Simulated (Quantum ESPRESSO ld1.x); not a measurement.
Results of a calculation; reference values are marked as such.
Ra V, configuration [Hg] 6p4. Code: ld1.x of Quantum ESPRESSO 7.5. Model: non-relativistic Kohn-Sham, PBEsol, spin-unpolarised, spherical densities, point nucleus; relativity is left out, which matters for an element this heavy.

Normalised radial functions P(r) = r R(r), r in bohr:

r               5p       7s
0.0009143   0.0013   0.0129
0.001064    0.0018   0.0148
0.001249    0.0024   0.0171
0.001466    0.0033   0.0197
0.001706    0.0045   0.0224
0.002003    0.0061   0.0256
0.002331    0.0081   0.0289
0.002736    0.0109   0.0327
0.003185    0.0145   0.0364
0.003738    0.0195   0.0405
0.004386    0.0261   0.0446
0.005106    0.0343   0.0483
0.005992    0.0454   0.0517
0.006976    0.0588   0.0541
0.008186    0.0767   0.0553
0.009606    0.0990   0.0547
0.01118     0.1247   0.0517
0.01312     0.1569   0.0456
0.01528     0.1921   0.0363
0.01793     0.2330   0.0225
0.02104     0.2756   0.0045
0.02449     0.3141  -0.0158
0.02874     0.3466  -0.0390
0.03346     0.3627  -0.0607
0.03927     0.3546  -0.0792
0.04571     0.3140  -0.0887
0.05365     0.2287  -0.0856
0.06295     0.0974  -0.0654
0.07329    -0.0627  -0.0299
0.08601    -0.2471   0.0204
0.1001     -0.4036   0.0713
0.1175     -0.5020   0.1130
0.1379     -0.4854   0.1257
0.1605     -0.3375   0.0994
0.1884     -0.0547   0.0314
0.2193      0.2769  -0.0558
0.2573      0.5874  -0.1395
0.2996      0.7362  -0.1765
0.3516      0.6541  -0.1447
0.4126      0.3168  -0.0411
0.4803     -0.1663   0.0924
0.5636     -0.7041   0.2135
0.6562     -1.1005   0.2565
0.77       -1.2924   0.1935
0.9036     -1.2342   0.0306
1.052      -1.0084  -0.1647
1.234      -0.6982  -0.3340
1.437      -0.4254  -0.3928
1.687      -0.2151  -0.3085
1.979      -0.0910  -0.0857
2.304      -0.0333   0.1949
2.704      -0.0092   0.4680
3.148      -0.0021   0.6263
3.694      -0.0003   0.6470
4.3        0.0000   0.5423
5.046      0.0000   0.3651
5.922      0.0000   0.1976
6.894      0.0000   0.0889
8.09       0.0000   0.0298
9.418      0.0000   0.0081
11.05      0.0000   0.0015

5p: eigenvalue -186.61 eV, 3 radial nodes at r = 0.0693, 0.193, 0.457 bohr, <r> = 0.861 bohr, 90 % of the charge inside 1.23 bohr. 7s (empty): eigenvalue -25.033 eV, 6 radial nodes at r = 0.0218, 0.0809, 0.199, 0.433, 0.926, 2.08 bohr, <r> = 3.59 bohr, 90 % of the charge inside 4.99 bohr.

Cost: the run behind this took 1.3 s of wall time on one thread (processor not recorded).
